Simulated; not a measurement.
Reactions of CH$_{5}$BFNO (`NBOCF`).

Gas-phase electronic energies from the program, PBE0-D4/def2-TZVP geometries. CCSD(T)/CBS is the MP2 limit (def2-TZVPP, def2-QZVPP) plus CCSD(T) − MP2 in def2-TZVPP, frozen cores. This one scheme is used for every species. Functionals use def2-TZVPP. For Br, Ga, Se outer-core shells are correlated without core-valence functions, which leaves a few kJ/mol of doubt a bond. Scalar relativity is left out up to krypton. Each species was taken in one conformer, which may not be the lowest.

| reaction | ωB97M-V (eV) | CCSD(T)/CBS(def2) (eV) |
| --- | --- | --- |
| `NBOCF` + `[OH][Ga]([Br])[Br]` → `OBOCF` + `[NH2][Ga]([Br])[Br]` | -0.06 | -0.10 |
| `NBOCF` + `N=CO` → `NB/N=C/O` + `OCF` | 0.47 | 0.47 |
| `NBOCF` + `C#C` → `C#CBN` + `OCF` | 0.66 | 0.64 |
| `NBOCF` + `CO[SiH](O)[SiH3]` → `FCOB[SiH3]` + `CO[SiH](N)O` | 0.71 | 0.69 |
| `NBOCF` + `[NH2][AlH][SiH2]S` → `FCOB[SiH2]S` + `[NH2][AlH][NH2]` | 0.66 | 0.63 |
| `NBOCF` + `[SiH3]O[Si]Br` → `FCOBO[SiH3]` + `N[Si]Br` | 0.28 | 0.25 |
| `NBOCF` + `OBO` → `OBOCF` + `NBO` | 0.05 | 0.04 |
| `NBOCF` + HBr → `NBBr` + `OCF` | 0.33 | 0.29 |
| `NBOCF` + `FB[SiH2][SiH3]` → `NB[SiH2][SiH3]` + `FBOCF` | -0.40 | -0.41 |
| `NBOCF` + `[SiH3][SeH]` → `NB[Se][SiH3]` + `OCF` | 0.59 | 0.52 |

Largest T1 diagnostic: 0.015, for `NB/N=C/O`.

Wall-clock times of runs on species here (2 to 13 atoms): PBE0-D4/def2-TZVPP single point (27 runs), 0.4 to 5.5 s each on 2 to 4 threads, plus one NVIDIA H100 GPU for one of the runs; PBE0-D4/def2-TZVP vibrational analysis (22 runs), 3.5 s to 4.1 min each on 2 to 4 threads. They ran on various AMD EPYC, Arm Neoverse and Intel Xeon processors (where recorded). Some hosts and some GPUs were shared, and the program was a development build.
